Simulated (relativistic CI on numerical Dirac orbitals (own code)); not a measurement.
**Ts LVII: q coefficients and field-shift factors**

These numbers are calculated, not measured: Dirac-Coulomb-Breit CI, KLI orbitals optimised for each configuration, derivatives by finite differences, unscaled Slater integrals, QED left out (own radial code, finite nucleus).

CI space (outside the closed core [Kr] 4d10): 4f¹⁴5s, 4f¹⁴5p, 4f¹³5s², 4f¹⁴5d, 4f¹⁴5f, 4f¹²5s5p², 4f¹³5s5p, 4f¹³5p². Levels of other configurations are missing.

With x = (α/α₀)² − 1 an excitation energy changes as ω = ω₀ + qx; K = 2q/ω₀ is the relative enhancement. Terms are leading LS components, so labels can repeat. The field-shift factor is F = δν/δ⟨r²⟩ for the transition from the lowest level.

Lowest level 4f¹⁴5s ²S1/2.

```
          Level  ω₀ (cm⁻¹)    q (cm⁻¹)  F (GHz/fm²)
  4f¹⁴5p ²P°1/2    1023125      132800       -45200
 4f¹³5s² ²F°7/2    3508717  -7.346e+06        63000
 4f¹³5s² ²F°5/2    3896180  -6.998e+06        63200
  4f¹⁴5p ²P°3/2    4082040    5.91e+06       -61400
 4f¹³5s5p ⁴D7/2    4421301   -7.25e+06        18100
 4f¹³5s5p ²G9/2    4494020  -7.227e+06        18000
 4f¹³5s5p ²G7/2    4497222  -7.218e+06        17900
 4f¹³5s5p ²D5/2    4501184  -7.221e+06        17900
 4f¹³5s5p ⁴G5/2    4811160    -6.9e+06        18300
 4f¹³5s5p ²G7/2    4883661  -6.877e+06        18100
 4f¹³5s5p ²F5/2    4890675  -6.862e+06        18100
 4f¹³5s5p ⁴F3/2    4894422  -6.861e+06        18100
 4f¹³5p² ²F°7/2    5566776  -7.082e+06       -27300
   4f¹⁴5d ²D3/2    5601049   6.033e+06       -61200
 4f¹³5p² ²F°5/2    5960936  -6.726e+06       -27100
   4f¹⁴5d ²D5/2    6098097   6.585e+06       -61100
4f¹³5s5p ⁴G11/2    7506779  -1.378e+06         1130
 4f¹³5s5p ²D3/2    7526657  -1.363e+06         1030
 4f¹³5s5p ⁴D5/2    7532240  -1.368e+06         1070
 4f¹³5s5p ²F7/2    7541352  -1.371e+06         1100
 4f¹³5s5p ⁴F9/2    7542603  -1.371e+06         1100
 4f¹³5s5p ²G9/2    7642869  -1.441e+06         1860
 4f¹³5s5p ²D5/2    7642925   -1.44e+06         1880
```

At this charge energies of transitions that change n are usually good to better than 1 %, and those within a shell (Δn = 0) to a few per cent.

Which transition from the lowest level has the largest |K|?

4f¹³5s² ²F°7/2 at 3508717 cm⁻¹, K = -4.19.
